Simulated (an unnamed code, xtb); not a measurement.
**Redistribution: C2H6 + CH2BrI → CH3I + C2H5Br**

Species: C2H6 (ethane) `CC`, singlet; CH2BrI (bromoiodomethane) `BrCI`, singlet; CH3I (methyl iodide) `CI`, singlet; C2H5Br (bromoethane) `CCBr`, singlet. The partners trade CH3 for I; both sit on C, so the bond types are kept.

Shapes, held fixed at every level: PBE0-D4/def2-TZVP. Programs: unnamed code, xtb 6.7.1. The zero-point and thermal change to 298 K, harmonic and unscaled (PBE0-D4/def2-TZVP), is +0.4 kJ/mol.

```csv
level,kind,ΔH(298 K) (kJ/mol),less CCSD(T)/def2-TZVPP,core time (sum over the molecules)
GFN0-xTB,semi-empirical,-5.9,+17.8,–
SPW92/def2-TZVPP,LDA,-20.8,+2.9,7 s
B3LYP-D4/def2-TZVPP,global hybrid,-21.7,+2.0,21 s
BHLYP-D4/def2-TZVPP,global hybrid,-24.3,-0.6,17 s
PBE0-D4/def2-TZVPP,global hybrid,-22.8,+0.9,15 s
wB97M-V/def2-TZVPP,range-separated hybrid,-24.0,-0.3,56 s
MP2/def2-SVP,perturbation theory,-21.2,+2.5,–
MP2/def2-TZVPP,perturbation theory,-21.0,+2.7,–
CCSD(T)/def2-TZVPP,coupled cluster or CI,-23.7,0.0,2.3 min
```

The highest level, CCSD(T)/def2-TZVPP, gives ΔH(298 K) = -23.7 kJ/mol; the levels span -24.3 to -5.9. The column of differences is taken from that level and isn't an error. No measured value is set beside it here. For atoms past krypton def2 sets carry core potentials with scalar relativity. Relativity is left out for Br unless named. Correlated rows may include outer-core shells of Br, I, which these sets cover unevenly. Core time is wall time times threads, on shared x86 and Arm servers, and rough.

Cost: 52 timed runs behind this, on 1 to 4 threads of various AMD EPYC, Arm Neoverse and Intel Xeon processors (where recorded). Among them: PBE0-D4/def2-TZVP vibrational analysis in the unnamed code (4 runs, 5 to 8 atoms), 15 to 60 s each on 2 to 4 threads. Each time covers all that its run computed. Some hosts were shared, so the times are rough. The unnamed code was a development build.
